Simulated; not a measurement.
Fm28+, 72 electrons, occupied as [Xe] 4f14 5d4. Calculated with a radial shooting solver on a logarithmic mesh with Libxc functionals: Dirac Kohn-Sham, LB94 model potential, spin-unpolarised, spherical densities, finite nucleus; open shells fill j = l - 1/2 first; Fermi nuclear charge, rms radius 5.89 fm (estimated from 0.836 A^(1/3) + 0.57 fm).

Spin-orbit splittings of the eigenvalues, e(l+1/2) - e(l-1/2), with zeta = 2 splitting/(2l+1) and mean radii in bohr:

shell  occ.  splitting (eV)  zeta (eV)  <r> j=l-1/2  <r> j=l+1/2
2p        6            5888       3925      0.03940      0.05080
3p        6            1387      924.8       0.1205       0.1408
3d       10           267.0      106.8       0.1207       0.1266
4p        6           379.1      252.8       0.2745       0.3126
4d       10           67.95      27.18       0.3054       0.3161
4f       14           19.29      5.512       0.2965       0.3015
5p        6           114.4      76.23       0.5535       0.6166
5d        4           19.71      7.883       0.6429       0.6597
6p        0           48.27      32.18       0.9561        1.035

The run behind this needed 0.16 s of wall time on one thread (processor not recorded).
